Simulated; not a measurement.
Results of a calculation; reference values are marked as such.
All-electron atom: Md8+ in [Rn] 5f7.

Code: a radial shooting solver on a logarithmic mesh with Libxc functionals. Model: scalar-relativistic Kohn-Sham, r2SCAN, spin-polarised, spherical densities, finite nucleus; open shells are filled with parallel spins first (spin-orbit coupling, left out, can overturn this in heavy ions); meta-GGA in the generalised Kohn-Sham scheme; Fermi nuclear charge, rms radius 5.89 fm (estimated from 0.836 A^(1/3) + 0.57 fm).

Energy parts (hartree):
| part | energy |
|---|---|
| total | -35596.4074 |
| kinetic | 43746.2133 |
| electron-nucleus | -91390.8991 |
| Hartree | 12604.0499 |
| exchange-correlation | -555.7716 |

Orbitals (lengths in bohr, moments of r in powers of bohr; r(90%) holds 90 % of the orbital's charge):
[
 {"orbital": "1s down", "occ.": "1", "eigenvalue (hartree)": "-5383.824", "r(90%)": "0.0221", "<r^4>": "1.171e-07"},
 {"orbital": "1s up", "occ.": "1", "eigenvalue (hartree)": "-5383.824", "r(90%)": "0.0221", "<r^4>": "1.171e-07"},
 {"orbital": "2s up", "occ.": "1", "eigenvalue (hartree)": "-1050.218", "r(90%)": "0.0777", "<r^4>": "0.00001525"},
 {"orbital": "2s down", "occ.": "1", "eigenvalue (hartree)": "-1050.218", "r(90%)": "0.0777", "<r^4>": "0.00001525"},
 {"orbital": "2p up", "occ.": "3", "eigenvalue (hartree)": "-841.0556", "r(90%)": "0.0779", "<r^4>": "0.00001549"},
 {"orbital": "2p down", "occ.": "3", "eigenvalue (hartree)": "-841.0546", "r(90%)": "0.0779", "<r^4>": "0.00001548"},
 {"orbital": "3s up", "occ.": "1", "eigenvalue (hartree)": "-277.2816", "r(90%)": "0.188", "<r^4>": "0.0005356"},
 {"orbital": "3s down", "occ.": "1", "eigenvalue (hartree)": "-277.2099", "r(90%)": "0.188", "<r^4>": "0.0005354"},
 {"orbital": "3p up", "occ.": "3", "eigenvalue (hartree)": "-220.2773", "r(90%)": "0.202", "<r^4>": "0.0006939"},
 {"orbital": "3p down", "occ.": "3", "eigenvalue (hartree)": "-220.2001", "r(90%)": "0.202", "<r^4>": "0.0006937"},
 {"orbital": "3d up", "occ.": "5", "eigenvalue (hartree)": "-177.6812", "r(90%)": "0.190", "<r^4>": "0.0005454"},
 {"orbital": "3d down", "occ.": "5", "eigenvalue (hartree)": "-177.6218", "r(90%)": "0.190", "<r^4>": "0.0005451"},
 {"orbital": "4s up", "occ.": "1", "eigenvalue (hartree)": "-78.36235", "r(90%)": "0.392", "<r^4>": "0.01030"},
 {"orbital": "4s down", "occ.": "1", "eigenvalue (hartree)": "-78.33086", "r(90%)": "0.392", "<r^4>": "0.01032"},
 {"orbital": "4p up", "occ.": "3", "eigenvalue (hartree)": "-59.75587", "r(90%)": "0.432", "<r^4>": "0.01509"},
 {"orbital": "4p down", "occ.": "3", "eigenvalue (hartree)": "-59.73762", "r(90%)": "0.432", "<r^4>": "0.01509"},
 {"orbital": "4d up", "occ.": "5", "eigenvalue (hartree)": "-43.44386", "r(90%)": "0.457", "<r^4>": "0.01855"},
 {"orbital": "4d down", "occ.": "5", "eigenvalue (hartree)": "-43.41880", "r(90%)": "0.457", "<r^4>": "0.01851"},
 {"orbital": "4f up", "occ.": "7", "eigenvalue (hartree)": "-27.10422", "r(90%)": "0.458", "<r^4>": "0.01864"},
 {"orbital": "4f down", "occ.": "7", "eigenvalue (hartree)": "-27.04597", "r(90%)": "0.458", "<r^4>": "0.01854"},
 {"orbital": "5s up", "occ.": "1", "eigenvalue (hartree)": "-22.03689", "r(90%)": "0.783", "<r^4>": "0.1664"},
 {"orbital": "5s down", "occ.": "1", "eigenvalue (hartree)": "-21.84532", "r(90%)": "0.780", "<r^4>": "0.1637"},
 {"orbital": "5p up", "occ.": "3", "eigenvalue (hartree)": "-16.06646", "r(90%)": "0.890", "<r^4>": "0.2767"},
 {"orbital": "5p down", "occ.": "3", "eigenvalue (hartree)": "-15.80972", "r(90%)": "0.887", "<r^4>": "0.2734"},
 {"orbital": "5d up", "occ.": "5", "eigenvalue (hartree)": "-10.36953", "r(90%)": "1.03", "<r^4>": "0.4910"},
 {"orbital": "5d down", "occ.": "5", "eigenvalue (hartree)": "-10.07815", "r(90%)": "1.03", "<r^4>": "0.4933"},
 {"orbital": "6s up", "occ.": "1", "eigenvalue (hartree)": "-6.78585", "r(90%)": "1.59", "<r^4>": "2.802"},
 {"orbital": "6s down", "occ.": "1", "eigenvalue (hartree)": "-6.59780", "r(90%)": "1.61", "<r^4>": "2.986"},
 {"orbital": "6p up", "occ.": "3", "eigenvalue (hartree)": "-5.05842", "r(90%)": "1.87", "<r^4>": "5.353"},
 {"orbital": "5f up", "occ.": "7", "eigenvalue (hartree)": "-4.97864", "r(90%)": "1.35", "<r^4>": "1.401"},
 {"orbital": "6p down", "occ.": "3", "eigenvalue (hartree)": "-4.93850", "r(90%)": "1.90", "<r^4>": "5.693"},
 {"orbital": "5f down", "occ.": "0", "eigenvalue (hartree)": "-4.70023", "r(90%)": "1.38", "<r^4>": "1.528"}
]

The highest occupied level is 6p down at -134.38 eV. Summed over all electrons, <r^2> = 34.19 bohr^2, which gives a Langevin (diamagnetic) susceptibility term of -27.1 x 10^-6 cm^3/mol. The density falls to 0.001 e/bohr^3 at r = 2.74 bohr. The electron density at the nucleus is 1.496e+07 e/bohr^3 (large components only). Spin moment in Bohr magnetons: 7.

Timing: the calculation behind this needed 0.38 s (wall time) on one thread (processor not recorded).
